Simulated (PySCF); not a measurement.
¹⁵N chemical shifts

- shieldings: GIAO PBE0/pcSseg-1
- geometry from GFN2-xTB
- run in PySCF 2.14.0 with density-fitted response routines
- non-relativistic Hamiltonian, single conformer, gas phase, one averaged value for each set of equivalent atoms

Shieldings were converted by a linear fit to measured shifts: ¹⁵N: δ = -148.07 − 0.921σ (rms 6.3 ppm, 71 shifts vs CH3NO2, solution or neat liquid). A few per cent of atoms miss by over 2 rms, more outside the fitted compound classes.

Give the ¹⁵N shifts of `N#CC/C(=C/[SiH3])C[SiH3]`, `N#C[C@H]1C[Si@H](C[SiH3])C1`, `CC[C@H](C)n1cnnc1Cl`, `CC[C@@H]1C[C@@H](C#N)[C@H]1[SiH2]F`, `CN[Si@H](N)n1cncc1F`, `CC[C@H](C)n1nccc1C`.

## Answers


```
                                                           compound                             environment  δ (ppm)
                                           N#CC/C(=C/[SiH3])C[SiH3]                        nitrile nitrogen   -116.5
                                        N#C[C@H]1C[Si@H](C[SiH3])C1                        nitrile nitrogen   -119.8
  [CH3:1][CH2:2][C@H:3]([CH3:4])[n:5]1[cH:6][n:7][n:8][c:9]1[Cl:10]  N7: pyridine-type nitrogen of an azole    -53.8
  [CH3:1][CH2:2][C@H:3]([CH3:4])[n:5]1[cH:6][n:7][n:8][c:9]1[Cl:10]  N8: pyridine-type nitrogen of an azole    -66.0
  [CH3:1][CH2:2][C@H:3]([CH3:4])[n:5]1[cH:6][n:7][n:8][c:9]1[Cl:10]          N5: pyrrole-type ring nitrogen   -199.8
                                 CC[C@@H]1C[C@@H](C#N)[C@H]1[SiH2]F                        nitrile nitrogen   -117.1
  [CH3:1][NH:2][Si@H:3]([NH2:4])[n:5]1[cH:6][n:7][cH:8][c:9]1[F:10]  N7: pyridine-type nitrogen of an azole   -112.9
  [CH3:1][NH:2][Si@H:3]([NH2:4])[n:5]1[cH:6][n:7][cH:8][c:9]1[F:10]          N5: pyrrole-type ring nitrogen   -214.4
  [CH3:1][NH:2][Si@H:3]([NH2:4])[n:5]1[cH:6][n:7][cH:8][c:9]1[F:10]         N2: nitrogen bonded to C, Si, H   -364.1
  [CH3:1][NH:2][Si@H:3]([NH2:4])[n:5]1[cH:6][n:7][cH:8][c:9]1[F:10]          N4: nitrogen bonded to Si, 2 H   -384.7
[CH3:1][CH2:2][C@H:3]([CH3:4])[n:5]1[n:6][cH:7][cH:8][c:9]1[CH3:10]  N6: pyridine-type nitrogen of an azole    -86.9
[CH3:1][CH2:2][C@H:3]([CH3:4])[n:5]1[n:6][cH:7][cH:8][c:9]1[CH3:10]          N5: pyrrole-type ring nitrogen   -171.3
```

Timing: 6 timed runs behind this (PBE0/pcSseg-1 NMR shielding; inputs of 19 to 24 atoms) needed 36 s to 2.9 min of wall time each (median 47 s), on one thread of Arm Neoverse V1 or Arm Neoverse V2 (where recorded). Some hosts were shared with other jobs, which can slow a run.
